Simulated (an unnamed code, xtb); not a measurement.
# C5H7NO2: which of two isomers lies lower

Structure X is `N#CCCCC(=O)O`, a singlet and structure Y is `O=C[C@@H]1CCNC1=O`, a singlet. Both are isolated molecules in the gas phase, relaxed with B3LYP/def2-SVP; each stands in its lowest conformer found.

**Question.** Which of the two would you expect CCSD(T)/def2-SVP + ΔMP2/def2-TZVPP electronic energies to favour?

**Answer.** Structure X; the calculation gives E(Y) − E(X) = +7.3 kcal/mol.

Level by level:

| level | geometry | E(Y) − E(X) (kcal/mol) | departure from the last row (kcal/mol) | job, with rough time for the two |
| --- | --- | --- | --- | --- |
| GFN2-xTB | GFN2-xTB | −15.7 | −23.0 | optimisation |
| HF/STO-3G | GFN2-xTB | +0.6 | −6.7 | single point, 0.38 s |
| r2SCAN-D4/def2-SVP | GFN2-xTB | −3.0 | −10.3 | single point, 3.7 s |
| B3LYP/def2-SVP | B3LYP/def2-SVP | +1.0 | −6.2 | optimisation, 44 s |
| HF/def2-SVP | B3LYP/def2-SVP | +6.7 | −0.6 | part of the CCSD(T) run |
| MP2/def2-SVP | B3LYP/def2-SVP | +7.2 | −0.1 | part of the CCSD(T) run |
| CCSD(T)/def2-SVP | B3LYP/def2-SVP | +6.0 | −1.3 | single point |
| CCSD(T)/def2-SVP + ΔMP2/def2-TZVPP | B3LYP/def2-SVP | +7.3 |  | single point, 95 s |

As drawn, Y has 1 C=O, 2 C–N, 1 N–H in place of 1 C≡N, 1 C–O, 1 O–H. Structure X has no ring, Y a 5-membered ring.

GFN2-xTB, r2SCAN-D4/def2-SVP put the two in the other order. The largest departure from CCSD(T)/def2-SVP + ΔMP2/def2-TZVPP is that of GFN2-xTB, 23.0 kcal/mol. The last row adds to CCSD(T) the change of the MP2 difference between the two basis sets, here +1.3 kcal/mol.

With thermal terms from frequencies at re-optimised GFN2-xTB minima (ideal gas, soft modes damped towards free rotors, one conformer each, 298.15 K, 1 atm): on the last row, ΔE + ΔZPE = +8.2, ΔH = +7.6, ΔG = +9.1 kcal/mol.

The correlated steps freeze 8 core orbitals. Mirror images aren't counted in ΔG. Codes used: unnamed code, xtb 6.7.1; the last row on 4 threads of Arm Neoverse V2 on a shared host.

Wall-clock times with 15 atoms in the input: unnamed code (10 runs), 0.18 to 39 s each. They ran on 4 threads of Arm Neoverse V2. The machines were shared, and the unnamed code was a development build.
